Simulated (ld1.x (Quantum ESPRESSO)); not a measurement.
# Scattering properties, PAW potential for Ra (Z = 88)

* Element: Ra (Z = 88)
* Generator: ld1.x (Quantum ESPRESSO) 7.5
* Type: PAW
* Functional: PBEsol
* Relativity: scalar-relativistic
* Frozen core: [Xe] 4f14 5d10
* Valence charge: 10
* Reference configuration: 6s2 6p6 6d0 7s2 7p0
* Partial waves: 6s (bound): rcut 2.55, rcutus 3.35 bohr; 7s (bound): rcut 2.55, rcutus 3.35 bohr; 6p (bound): rcut 2.70, rcutus 3.20 bohr; 7p (bound, empty): rcut 2.70, rcutus 3.20 bohr; 6d (bound, empty): rcut 3.10, rcutus 4.30 bohr; 6d channel at 0.35 Ry: rcut 3.10, rcutus 4.30 bohr; 5f channel at 0.4 Ry: rcut 3.40, rcutus 3.90 bohr; 5f channel at 0.95 Ry: rcut 3.40, rcutus 3.90 bohr
* Local potential: all-electron potential smoothed inside 2.70 bohr (lloc = -1)
* Core correction: a·sin(br)/r model core inside 1.75 bohr
* Augmentation charge: BESSEL, radius 2.75 bohr

The phase is arctan(r·u′/u) with u = r·R(r), unwrapped; energies in Ry, scanned from -5 to 5 Ry. A pole is an energy at which the radial function vanishes at the test radius. The pseudo phase is shifted by a multiple of π to meet the all-electron one at the reference energy, and phase errors are pseudo minus all-electron; the curves can meet again beyond the range given. Levels narrower than the energy grid can be missing from the lists of poles.

| channel | radius (bohr) | reference energy (Ry) | poles, all-electron | poles, pseudo | unbroken range about the reference energy with phases within 0.05 rad | phase error 1 Ry above the reference energy (rad) |
| --- | --- | --- | --- | --- | --- | --- |
| s | 4.67 | -0.24 | 0.36, 3.27 | 0.36, 3.42 | below 1.4 | +0.002 |
| p | 4.67 | -0.07 | -1.20, 1.08, 4.26 | -1.20, 1.08, 4.39 | below 2.3 | +0.000 |
| d | 4.67 | -0.10 | 0.18, 2.34 | 0.18, 1.98, 2.78 | below 1.9 | +0.001 |
| f | 4.67 | 0.40 | 0.34, 1.75, 4.36 | 0.34, 1.72, 3.17 | below 2.1 | -0.002 |

The ghost test of this file was not conclusive. Its overlap operator is not positive definite in a basis up to 400 Ry (lowest eigenvalue p -0.05), so the file is unfit for use: the generalised eigenproblem breaks down once the basis is large enough, and its test numbers describe a broken file.

Phases in the p channel:

```
E (Ry)  all-electron  pseudo
 -5.00         1.472   1.472
 -4.48         1.466   1.466
 -3.96         1.458   1.458
 -3.44         1.449   1.449
 -2.92         1.438   1.438
 -2.40         1.421   1.421
 -1.88         1.395   1.395
 -1.36         1.313   1.313
 -0.84        -1.811  -1.811
 -0.32        -2.011  -2.011
  0.20        -3.766  -3.766
  0.72        -4.600  -4.600
  1.24        -4.747  -4.746
  1.76        -4.863  -4.861
  2.28        -5.236  -5.208
  2.80        -7.462  -7.421
  3.32        -7.738  -7.726
  3.84        -7.816  -7.807
  4.36        -7.862  -7.852
  4.88        -7.905  -7.889
```

Cost: the run behind this needed 6.2 s of wall time on one thread (processor not recorded).
